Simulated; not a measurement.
Two isomers of C2H7AlO: A = `CC[O][AlH2]`, B = `CO[CH2][AlH2]`.

Isolated molecules relaxed with PBE0-D4/def2-TZVP; ΔE leaves out vibrations. CBS: MP2 limit from def2 TZ/QZ plus the TZ coupled-cluster correction, frozen cores. Functionals use def2-TZVPP. B3LYP here is the variant with VWN-RPA as its local correlation; programs differ in this. One conformer a species, not always the lowest.

(1) Which isomer does CCSD(T)/CBS put lower? Give the gap. (Estimate.)

(2) Give E(B) − E(A) in kJ/mol with MP2/def2-TZVPP, PBE-D4, ωB97M-V, LDA (SPW92), B3LYP-D4, B3LYP, PBE0-D4. (Best estimate.)

(3) Does the order hold for the free energy at 298.15 K (harmonic terms from PBE0-D4)? (Estimate.)

Largest T1 diagnostic: 0.012.

Answers

(1) The calculation gave: A, by 212.1 kJ/mol.

(2) The calculation gave: MP2/def2-TZVPP 218.6, PBE-D4 198.1, ωB97M-V 207.4, LDA (SPW92) 201.1, B3LYP-D4 207.8, B3LYP 207.2, PBE0-D4 202.9. None reverses the order clearly.

(3) The calculation gave: Yes: G(B) − G(A) = +206.8 kJ/mol, for one conformer each. Modes under 60 cm⁻¹, often nearly free rotors, make the harmonic entropy too high.

From PBE to PBE0 (25 % exact exchange), in def2-TZVPP and without D4, E(B) − E(A) moves by +4.8 kJ/mol. Leaving LDA and LC-ωPBE aside and taking each functional with its dispersion term where it has one, the values, not all of them listed here, spread over 16.9 kJ/mol, from revPBE-D4 to BHLYP-D4. LDA lies +3.4 kJ/mol from PBE without D4.

Wall times of runs on species here (11 atoms): revPBE-D4/def2-TZVPP single point (2 runs), 2.7 to 2.9 s each; PBE0-D4/def2-TZVPP single point (2 runs), 3.9 to 4.2 s each; wB97M-V/def2-TZVPP single point (2 runs), 17 to 19 s each; CCSD(T)/def2-TZVPP single point (2 runs), 2.6 to 7.8 min each. They ran on 2 threads of Arm Neoverse V1 (where recorded). Some hosts were shared, so the times are rough. The program was a development build.
